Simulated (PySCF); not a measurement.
**Zn2SiH3ClO2**

Zn2SiH3ClO2 is a small molecule, neutral, singlet. The structure, one conformer, was relaxed in the gas phase by PBE0-D3(BJ)/def2-SVP. No frequency run checks that it is a minimum.

SMILES: [OH][Zn][O][Zn][SiH2]Cl

```xyz
9

O     3.319    2.368    1.346
Zn    1.706    2.016    0.711
O     0.074    1.672    0.185
Zn   -0.778    0.171   -0.155
Si   -1.942   -1.804   -0.640
Cl   -0.626   -3.423   -0.465
H     3.872    2.888    0.754
H    -3.086   -2.070    0.285
H    -2.495   -1.842   -2.029
```
(Å; atoms numbered from 1)

Shieldings: GIAO PBE0/pcSseg-1. Shifts are against computed references at the same level: H TMS (σ 31.27 ppm), Si TMS (σ 352.0 ppm). Core levels by delta-SCF with SCAN, pcX-2 on the ionised atom and pcseg-1 elsewhere, spin-free X2C (2p3/2 is the spin-free 2p value less a third of a first-order spin-orbit splitting); from the vacuum level, for chosen atoms.

(1) Give the shieldings and core levels atom by atom.

(2) Which of O1, O3 holds its core electrons tightest, and by how much against the loosest?

(3) By CAM-B3LYP/def2-SVPD (TDDFT singlets, Tamm-Dancoff triplets, ionisation by delta-SCF), where does absorption start, and what does vertical ionisation take?

## Answers

(1) 
| atoms | bonded to | σ (ppm) | δ (ppm) | core level (eV) |
| --- | --- | --- | --- | --- |
| O1 | 1 Zn + 1 H | 372.3 | - | 1s 537.44 |
| Zn2 | 2 O | 1574.8 | - | - |
| O3 | 2 Zn | 337.3 | - | 1s 536.11 |
| Zn4 | 1 O + 1 Si | 1702.4 | - | - |
| Si5 | 1 Cl + 1 Zn + 2 H | 382.5 | -30.5 | 2p3/2 107.46 |
| Cl6 | 1 Si | 1066.8 | - | 2p3/2 205.77 |
| H7 | 1 O | 31.55 | -0.28 | - |
| H8 | 1 Si | 25.99 | 5.28 | - |
| H9 | 1 Si | 25.99 | 5.27 | - |

Values are those of this one static structure; atoms that internal rotation interchanges would show their mean in an NMR spectrum.

(2) O1 (bonded to 1 Zn + 1 H), by 1.33 eV over O3 (bonded to 2 Zn).

(3) The lowest singlet lies at 5.44 eV (f 0.005), the strongest of the first 6 at 6.11 eV (f 0.172), the lowest triplet at 4.83 eV; vertical ionisation takes 9.93 eV.

The 3 runs behind this took 6.9 min in all, one thread each of Arm Neoverse V1 on a shared host, launched as `OMP_NUM_THREADS=1 python cluster_run.py task.json out`.
